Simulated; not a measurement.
All-electron atom: Db2+ in [Rn] 5f14 6d2 7s1 (the NIST ground configuration). Calculated with a radial shooting solver on a logarithmic mesh with Libxc functionals: scalar-relativistic Kohn-Sham, BLYP, spin-unpolarised, spherical densities, finite nucleus; Fermi nuclear charge, rms radius 5.96 fm (estimated from 0.836 A^(1/3) + 0.57 fm).

Unscreened Slater integrals over Kohn-Sham orbitals (hartree). Empty in this configuration: 7p.

\begin{tabular}{lr}
integral & value \\ \hline
F0(6d,6d) & 0.41660 \\
F2(6d,6d) & 0.21999 \\
F4(6d,6d) & 0.14579 \\
F0(6d,7s) & 0.35765 \\
G2(6d,7s) & 0.13947 \\
F0(6d,5f) & 0.52448 \\
F2(6d,5f) & 0.15096 \\
F4(6d,5f) & 0.074975 \\
G1(6d,5f) & 0.064532 \\
G3(6d,5f) & 0.052343 \\
G5(6d,5f) & 0.040575 \\
F0(6d,6p) & 0.48990 \\
F2(6d,6p) & 0.22954 \\
G1(6d,6p) & 0.24925 \\
G3(6d,6p) & 0.15584 \\
F0(6d,7p) & 0.28667 \\
F2(6d,7p) & 0.11348 \\
G1(6d,7p) & 0.069046 \\
G3(6d,7p) & 0.052540 \\
F0(7s,7s) & 0.32538 \\
F0(7s,5f) & 0.41223 \\
G3(7s,5f) & 0.020550 \\
F0(7s,6p) & 0.39329 \\
G1(7s,6p) & 0.046423 \\
F0(7s,7p) & 0.27222 \\
G1(7s,7p) & 0.14664 \\
F0(5f,5f) & 1.0117 \\
F2(5f,5f) & 0.50687 \\
F4(5f,5f) & 0.33365 \\
F6(5f,5f) & 0.24615 \\
F0(5f,6p) & 0.74443 \\
F2(5f,6p) & 0.30938 \\
G2(5f,6p) & 0.17558 \\
G4(5f,6p) & 0.13363 \\
F0(5f,7p) & 0.31429 \\
F2(5f,7p) & 0.048182 \\
G2(5f,7p) & 0.012370 \\
G4(5f,7p) & 0.011056 \\
F0(6p,6p) & 0.64105 \\
F2(6p,6p) & 0.35077 \\
F0(6p,7p) & 0.30372 \\
F2(6p,7p) & 0.075597 \\
G0(6p,7p) & 0.013344 \\
G2(6p,7p) & 0.018623 \\
F0(7p,7p) & 0.24290 \\
F2(7p,7p) & 0.13461 \\
\end{tabular}

Derived for the open shells (J is the average intra-shell exchange parameter used in DFT+U). 6d: Racah B = F2/49 - 5 F4/441 = 0.002837 hartree, C = 35 F4/441 = 0.01157 hartree, C/B = 4.08, F4/F2 = 0.663, J = (F2 + F4)/14 = 0.02613 hartree.

Run time: the calculation behind this needed 0.19 s on one thread (processor not recorded).
